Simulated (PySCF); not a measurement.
Ga2(mu-F)2(H)4 (F₂Ga₂H₄), SMILES [F][GaH2].[F][GaH2] (of the two monomers; the molecule is their bridged dimer), neutral, multiplicity 1.

The structure is a stationary point at B3LYP-D3(BJ)/def2-SVP. The isomer is the one that the SMILES or the coordinates give; other isomers of the formula were not compared.

Two levels are set side by side: PBE/def2-TZVP (PySCF) and B3LYP/def2-TZVP (PySCF). Same geometry, gas phase. Differences are taken from unrounded values.

```tsv
quantity	B3LYP
orbital gap (eV)	7.50
highest occupied level (eV)	-8.59
lowest empty level (eV)	-1.09
mean polarisability (bohr³)	54.3
```

Question: What does PBE give, and how far is it from B3LYP? (An estimate is asked for; the answer gives what the named calculation found.)

Answer: 
```
quantity                       PBE  PBE minus B3LYP
---------------------------  -----  ---------------
orbital gap (eV)              5.79            -1.71
highest occupied level (eV)  -7.42             1.16
lowest empty level (eV)      -1.63            -0.54
mean polarisability (bohr³)   56.7              2.4
```

Without exact exchange PBE keeps part of each electron's self-repulsion, which lifts occupied levels and narrows the gap. Loosely held outer electrons make PBE densities more polarisable. Differences between two approximate levels are no errors against the true value.

Rough cost on one machine, each run with all the roots and properties that it gave: B3LYP against PBE within a factor of 2.
